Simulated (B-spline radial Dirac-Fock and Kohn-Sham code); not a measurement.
## Rf³³⁺: scattering cross sections and density moments

System: Rf³³⁺, [Xe] 4f14 5d3 (predicted ground configuration).

The computed values come from an atomic code on a B-spline grid: relativistic Hartree-Fock (Dirac-Fock) wave functions, averaged over the configuration.

* Sum of ⟨r⟩: 17.71 bohr
* Sum of ⟨r²⟩: 7.061 bohr²
* Sum of ⟨1/r⟩: 958.29 per bohr
* Langevin diamagnetic susceptibility: -5.59 × 10⁻⁶ cm³/mol
* Lamb shielding (α²/3)Σ⟨1/r⟩: 17010 ppm

Coherent scattering is the Thomson cross section weighted by f₀², without anomalous dispersion; incoherent scattering is Klein-Nishina weighted by S. The Lamb formula is the non-relativistic shielding expression. Electron correlation is left out. A dash stands where the photon energy is too low for the impulse approximation behind that column.

```
hν (keV)  coherent (b)  incoherent (b)  incoherent per electron (b)
       1          3338               –                            –
       5          2998               –                            –
      10          2292           5.692                       0.0802
 17.4793          1458           10.77                        0.152
      30         778.8           16.50                        0.232
      50         388.5           21.83                        0.308
     200         40.79           25.02                        0.352
     500         7.805           19.54                        0.275
```

Incoherent scattering overtakes coherent scattering between 200 and 500 keV.
